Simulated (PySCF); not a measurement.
C8H7O3 (charge -1).
Numbering: `[O:1]=[CH:2]/[CH:3]=[C:4]([CH:5]=[O:6])/[CH:7]=[CH:8]\[CH:9]=[CH:10]\[O-:11]` (hydrogens: H12 on C2; H13 on C3; H14 on C5; H15 on C7; H16 on C8; H17 on C9; H18 on C10)
Bond orders are those of one Lewis drawing.

Computed by this run: PBE0-D3(BJ)/def2-SVP geometry optimisation, gas phase in PySCF 2.14.0; density fitting, grid level 2; the optimiser is geomeTRIC in internal coordinates, started from a GFN2-xTB structure.

Step 0: E = -14524.0630 eV
```
atom  x, y, z in Å  |  force x, y, z in eV/Å
O1      3.5550   -1.6543    4.2541   -0.068   0.028  -0.069
C2      2.6824   -1.6210    3.3843    0.552  -0.366   0.581
C3      2.1985   -0.4500    2.7618   -0.225   0.071  -0.310
C4      1.2081   -0.3773    1.7902    0.536   0.302   0.253
C5      0.5602   -1.6116    1.3164   -0.331  -0.425  -0.044
O6      1.0930   -2.6078    0.8923    0.169  -0.052  -0.011
C7      0.7275    0.8622    1.3416   -0.021   0.091   0.052
C8     -0.1673    1.1107    0.3096   -0.021  -0.173  -0.129
C9     -0.6772    0.2422   -0.6318    0.051   0.055   0.155
C10    -1.6311    0.6584   -1.5858   -0.489  -0.269  -0.632
O11    -2.1505   -0.0186   -2.4706    0.066   0.068   0.090
H12     2.2210   -2.5710    3.0511   -0.140  -0.282  -0.129
H13     2.6171    0.4848    3.1178    0.175   0.338   0.182
H14    -0.5471   -1.5767    1.4282   -0.281   0.015  -0.063
H15     1.1309    1.7290    1.8533    0.128   0.291   0.221
H16    -0.4965    2.1440    0.2199   -0.149   0.388  -0.052
H17    -0.3286   -0.7787   -0.6881    0.083  -0.447  -0.176
H18    -1.9226    1.7338   -1.4916   -0.035   0.368   0.083
```

Step 1: E = -14524.1499 eV
```
atom  x, y, z in Å  |  force x, y, z in eV/Å
O1      3.6423   -1.6346    4.2639    0.048   0.029   0.058
C2      2.7581   -1.6349    3.4123   -0.044  -0.090  -0.061
C3      2.2296   -0.4595    2.7847    0.014   0.113   0.061
C4      1.2211   -0.3838    1.8292   -0.084  -0.019  -0.025
C5      0.5342   -1.6292    1.3795    0.064   0.018  -0.092
O6      1.0646   -2.6766    1.0964   -0.037  -0.087   0.022
C7      0.7033    0.8429    1.3490    0.074   0.040   0.085
C8     -0.1903    1.0631    0.2930   -0.030   0.106   0.000
C9     -0.7000    0.2280   -0.6900    0.022  -0.129  -0.010
C10    -1.6548    0.7069   -1.6391   -0.027   0.140   0.014
O11    -2.1738    0.0871   -2.5581   -0.021  -0.033  -0.030
H12     2.3152   -2.6041    3.0745    0.014   0.029   0.014
H13     2.6507    0.4850    3.1535    0.010  -0.035  -0.028
H14    -0.5795   -1.5249    1.3336   -0.010  -0.005  -0.002
H15     1.0819    1.7359    1.8596   -0.025   0.002  -0.027
H16    -0.5419    2.1054    0.2139    0.012  -0.053   0.002
H17    -0.3635   -0.8052   -0.8220   -0.003   0.024   0.010
H18    -1.9247    1.7967   -1.4811    0.023  -0.049   0.010
```

Task: Estimate the geometry and energy of step 2. (The exact step hangs on the optimiser's Hessian estimate; all steps are aligned on step 1, rigid shifts and turns removed.)

Result: E = -14524.1446 eV, largest force 0.224 eV/Å
```
atom  x, y, z in Å  |  force x, y, z in eV/Å
O1      3.6417   -1.5536    4.3129    0.017  -0.102   0.024
C2      2.7701   -1.6130    3.4493   -0.028   0.141  -0.038
C3      2.2232   -0.4631    2.7890   -0.014  -0.015  -0.027
C4      1.2268   -0.4109    1.8175    0.077  -0.084  -0.044
C5      0.5507   -1.6589    1.3518   -0.209  -0.046   0.066
O6      1.0510   -2.7276    1.0918    0.184   0.088   0.078
C7      0.7100    0.8144    1.3319    0.003  -0.015  -0.004
C8     -0.1853    1.0345    0.2767    0.063  -0.011   0.075
C9     -0.7114    0.2089   -0.7068   -0.010   0.118   0.026
C10    -1.6653    0.7471   -1.6261   -0.066  -0.087  -0.101
O11    -2.2209    0.1714   -2.5531   -0.008   0.016  -0.005
H12     2.3572   -2.6024    3.1365   -0.003  -0.019  -0.024
H13     2.6283    0.4931    3.1423    0.006  -0.010   0.008
H14    -0.5606   -1.5389    1.2856   -0.011   0.041  -0.033
H15     1.0827    1.7101    1.8408   -0.008  -0.007  -0.001
H16    -0.5316    2.0771    0.2011    0.003  -0.011  -0.003
H17    -0.3985   -0.8280   -0.8595   -0.009   0.028   0.007
H18    -1.8954    1.8379   -1.4288    0.012  -0.024  -0.004
```

The energy changes by +0.0053 eV. The first-order estimate −F·Δx gives -0.0112 eV and the mean of the old and new forces, exact on a quadratic surface, +0.0048 eV. The step makes an angle of 83° with the force vector and moves no atom by more than 0.097 Å. The energy falls at the start of this step and ends higher, so the step passed the lowest point of its straight line.

What follows is the cost of the whole optimisation. On AMD EPYC 9R14, one thread, no GPU, shared host with 192 logical CPUs at a one-minute load of 32, this took 3.3 min of wall time and 0.87 GiB of memory at its peak.
